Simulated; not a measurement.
Effect of the nuclear size on neutral francium, [Rn] 7s1. All-electron calculation, Dirac Kohn-Sham, relativistic LDA (MacDonald-Vosko exchange, VWN5 correlation), spin-unpolarised, spherical densities, finite nucleus; Fermi nuclear charge, rms radius 5.6951 fm. Program: a radial shooting solver on a logarithmic mesh with Libxc functionals. The rms radius is varied about that value; shifts are against it.

rms radius (fm)  total energy shift (eV)  density at nucleus (e/bohr^3)  1s1/2 shift (meV)  2s1/2 shift (meV)  5p1/2 shift (meV)  6s1/2 shift (meV)  6p1/2 shift (meV)  7s1/2 shift (meV)  7p1/2 (empty) shift (meV)
4.6814                             -71.9                      4.429e+06             -28100              -4490              0.339              -9.58               1.01             -0.497                      0.335
5.2509                             -32.4                      4.184e+06             -12600              -2020              0.149              -4.32              0.454             -0.224                      0.151
5.6951                                 0                      4.019e+06              0.000              0.000              0.000              0.000              0.000              0.000                      0.000
6.1336                              33.3                      3.873e+06              13000               2070             -0.147               4.43             -0.466              0.230                     -0.155
6.4355                              56.9                      3.781e+06              22200               3550             -0.248               7.57             -0.796              0.392                     -0.265

Slopes of the eigenvalues against <r^2> in GHz/fm^2, as finite differences over the two radii next to the reference (eigenvalue slopes, not the field-shift constants of lines): 1s1/2 617000, 2s1/2 98500, 5p1/2 -7.13, 6s1/2 210, 6p1/2 -22.1, 7s1/2 10.9, 7p1/2 (empty) -7.36.

Cost: 5 timed runs behind this took 0.15 to 0.16 s of wall time each (median 0.15 s), on one thread (processor not recorded).
